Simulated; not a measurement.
A set of 12 reactions (atomization), with CCSD(T)/CBS values in kJ/mol:

```json
{"reaction": "`BS[SiH2]OC` → B• + C• + 7 H• + O• + S• + Si•", "ΔE": "4273.2"}
{"reaction": "`C[C@H]1CC[C@H](O)CC1` → 7 C• + 14 H• + O•", "ΔE": "9047.0"}
{"reaction": "`CN(C#N)CF` → 3 C• + F• + 5 H• + 2 N•", "ΔE": "4485.2"}
{"reaction": "`N=C=C(O)[SiH3]` → 2 C• + 5 H• + N• + O• + Si•", "ΔE": "3727.7"}
{"reaction": "`B[CH2][Zn][GaH2]` → B• + C• + Ga• + 6 H• + Zn (atom)", "ΔE": "2864.3"}
{"reaction": "`[CH3][Ge]1([AlH2])[CH]=[CH]1` → Al• + 3 C• + Ge• + 7 H•", "ΔE": "4157.1"}
{"reaction": "`C[CH2][Zn][OH]` → 2 C• + 6 H• + O• + Zn (atom)", "ΔE": "3466.0"}
{"reaction": "`C[N](C)[Ga]([F])[N](C)C` → 4 C• + F• + Ga• + 12 H• + 2 N•", "ΔE": "7458.1"}
{"reaction": "`F[SiH]1N[SiH2][SiH2]1` → F• + 6 H• + N• + 3 Si•", "ΔE": "3712.3"}
{"reaction": "`[Cl][Sn]([Cl])([Cl])[c]1ccccc1` → 6 C• + 3 Cl• + 5 H• + Sn•", "ΔE": "6525.2"}
{"reaction": "`[I][Al]1[CH2][SiH2][NH]1` → Al• + C• + 5 H• + I• + N• + Si•", "ΔE": "3459.8"}
{"reaction": "`CN/C(=C\\C(=O)OC)OC` → 6 C• + 11 H• + N• + 3 O•", "ΔE": "8747.8"}
```

Program: an electronic-structure code. Geometries: PBE0-D4/def2-TZVP. ΔE: electronic, gas phase. CBS: MP2 limit from def2 TZ/QZ plus the TZ coupled-cluster correction, frozen cores. This one scheme is used for every species, atoms too. For atomizations the MP2-based limit and the directly extrapolated one differ by several kJ/mol either way, and by 10 to 25 for some Ge, Se and Sn compounds, so smaller differences from it don't rank the levels. Functionals use def2-TZVPP. B3LYP here is the variant with VWN-RPA as its local correlation; programs differ in this. HSE06 is defined as in plane-wave codes. Open shells (•) are unrestricted, without spin–orbit coupling. Spin–orbit coupling would lower the free atoms: a little for Al, B, C, Cl, F, O, S, Si; clearly for Ga, Ge; strongly for I, Sn. def2 core potentials past Kr. Bonds to Ga, Ge, I, Sn, Zn are less sure, by a few kJ/mol each and by 10 to 20 or more in all where they break to atoms, as the def2 sets lack core-valence functions. Scalar relativity is left out up to krypton. Each species was taken in one conformer, which may not be the lowest.

Problem. Give the mean, mean absolute and largest difference (level minus CCSD(T)/CBS, kJ/mol) for: PBE-D4, revPBE-D4, B97M-V, r2SCANh-D4, HSE06-D4, revPBE, BLYP, B3LYP, r2SCAN0, LC-ωPBE, CCSD(T)/def2-SVP, HF/def2-TZVPP, CCSD/def2-TZVPP, MP2/CBS(def2). (Best estimate.)

Solution. The calculation gave: 
```json
{"level": "PBE-D4", "mean": "119.8", "mean absolute": "120.2", "largest": "335.2"}
{"level": "revPBE-D4", "mean": "-10.9", "mean absolute": "48.2", "largest": "-78.7"}
{"level": "B97M-V", "mean": "15.9", "mean absolute": "23.7", "largest": "71.8"}
{"level": "r2SCANh-D4", "mean": "-13.6", "mean absolute": "20.9", "largest": "-55.8"}
{"level": "HSE06-D4", "mean": "29.2", "mean absolute": "41.0", "largest": "110.6"}
{"level": "revPBE", "mean": "-107.0", "mean absolute": "107.0", "largest": "-183.6"}
{"level": "BLYP", "mean": "-80.4", "mean absolute": "88.4", "largest": "-171.7"}
{"level": "B3LYP", "mean": "-56.0", "mean absolute": "56.8", "largest": "-122.9"}
{"level": "r2SCAN0", "mean": "-70.7", "mean absolute": "73.3", "largest": "-131.3"}
{"level": "LC-ωPBE", "mean": "-4.5", "mean absolute": "24.7", "largest": "-38.8"}
{"level": "CCSD(T)/def2-SVP", "mean": "-270.7", "mean absolute": "270.7", "largest": "-393.5"}
{"level": "HF/def2-TZVPP", "mean": "-1432.6", "mean absolute": "1432.6", "largest": "-2595.6"}
{"level": "CCSD/def2-TZVPP", "mean": "-218.3", "mean absolute": "218.3", "largest": "-392.8"}
{"level": "MP2/CBS(def2)", "mean": "96.8", "mean absolute": "96.8", "largest": "223.8"}
```

The largest T1 diagnostic in the set is 0.018, for Al• (customary mark 0.045).

CCSD(T)/CBS is a level of theory with its own doubt, and the functionals carry their triple-zeta basis error, so these figures describe this set and don't rank the functionals.

Wall times of runs on species here (10 to 22 atoms): revPBE-D4/def2-TZVPP single point (12 runs), 1.1 to 4.5 s each on 2 to 4 threads, plus one NVIDIA H100 GPU for 4 of the runs; LC-wPBE/def2-TZVPP single point (12 runs), 1.5 to 9 s each on 2 to 4 threads, plus one NVIDIA H100 GPU for 4 of the runs; r2SCANh-D4/def2-TZVPP single point (12 runs), 2.4 to 10 s each on 2 to 4 threads, plus one NVIDIA H100 GPU for 4 of the runs; CCSD(T)/def2-SVP single point (10 runs), 2.3 to 11 s each on 2 to 4 threads, plus one NVIDIA H100 GPU for 4 of the runs; PBE0-D4/def2-TZVP relaxation (12 runs), 10 s to 1.7 min each on 2 to 4 threads, plus one NVIDIA H100 GPU for 4 of the runs; PBE0-D4/def2-TZVP vibrational analysis (9 runs), 78 s to 5.7 min each on 4 threads, plus one NVIDIA H100 GPU for one of the runs. They ran on various AMD EPYC, Arm Neoverse and Intel Xeon processors. The hosts and some GPUs were shared, and the program was a development build.
